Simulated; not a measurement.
Results of a calculation; reference values are marked as such.
Rg, 111 electrons, occupied as [Rn] 5f14 6d10 7s1 (a chosen configuration; the ground configuration is not known). Level of theory: scalar-relativistic Kohn-Sham, PBEsol, spin-polarised, spherical densities, finite nucleus; open shells are filled with parallel spins first (spin-orbit coupling, left out, can overturn this in heavy ions); Fermi nuclear charge, rms radius 6.05 fm (estimated from 0.836 A^(1/3) + 0.57 fm) (a radial shooting solver on a logarithmic mesh with Libxc functionals).

Normalised radial functions P(r) = r R(r), r in bohr:

r           6p up    6d up  6d down
0.001843   0.0145   0.0001   0.0001
0.002518   0.0230   0.0003   0.0003
0.00344    0.0361   0.0006   0.0006
0.0047     0.0557   0.0013   0.0013
0.006421   0.0840   0.0029   0.0029
0.008772   0.1221   0.0062   0.0063
0.01198    0.1679   0.0132   0.0133
0.01637    0.2117   0.0268   0.0271
0.02237    0.2311   0.0515   0.0521
0.03056    0.1907   0.0915   0.0926
0.04174    0.0585   0.1449   0.1466
0.05703   -0.1474   0.1918   0.1941
0.07791   -0.3038   0.1858   0.1880
0.1064    -0.2165   0.0728   0.0736
0.1454     0.1496  -0.1322  -0.1338
0.1986     0.4256  -0.2683  -0.2715
0.2714     0.1376  -0.1289  -0.1304
0.3708    -0.4766   0.2290   0.2318
0.5065    -0.4966   0.3927   0.3973
0.692      0.3075   0.0740   0.0745
0.9453     1.0250  -0.4716  -0.4777
1.291      0.9978  -0.7963  -0.8044
1.764      0.5392  -0.7623  -0.7640
2.41       0.1746  -0.5314  -0.5252
3.293      0.0322  -0.2867  -0.2802
4.499      0.0029  -0.1176  -0.1156
6.146      0.0001  -0.0352  -0.0351
8.396      0.0000  -0.0068  -0.0070

6p up: eigenvalue -56.187 eV, 4 radial nodes at r = 0.0459, 0.130, 0.291, 0.625 bohr, <r> = 1.20 bohr, 90 % of the charge inside 1.72 bohr. 6d up: eigenvalue -6.566 eV, 3 radial nodes at r = 0.120, 0.306, 0.723 bohr, <r> = 1.87 bohr, 90 % of the charge inside 2.89 bohr. 6d down: eigenvalue -6.186 eV, 3 radial nodes at r = 0.120, 0.306, 0.723 bohr, <r> = 1.85 bohr, 90 % of the charge inside 2.87 bohr.

The run behind this took 0.36 s of wall time on one thread (processor not recorded).
